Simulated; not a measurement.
The numbers below are computed, except where a source is named.
Coulomb parameter of the 5d shell of the gold ion Au3+ in the model configuration [Xe] 4f14 5d7 6s1, as a second difference U = [E(n + 0.5) + E(n - 0.5) - 2 E(n)] / (0.5)^2 with all orbitals relaxed. "Bare": the charge of the atom changes with n. "Screened": the 6s shell takes up the change at fixed total charge, which measures U(5d,5d) + U(6s,6s) - 2 U(5d,6s). Code: a radial shooting solver on a logarithmic mesh with Libxc functionals. Model: scalar-relativistic Kohn-Sham, SCAN, spin-unpolarised, spherical densities, finite nucleus; meta-GGA in the generalised Kohn-Sham scheme; Fermi nuclear charge, rms radius 5.4371 fm. Estimate both.

Answer. U(bare) = 14.057 eV, U(screened by 6s) = 0.718 eV, against the Slater integral F0(5d,5d) = 17.479 eV with frozen orbitals.

Run times: 5 timed runs behind this took 0.14 s of wall time each, on one thread (processor not recorded).
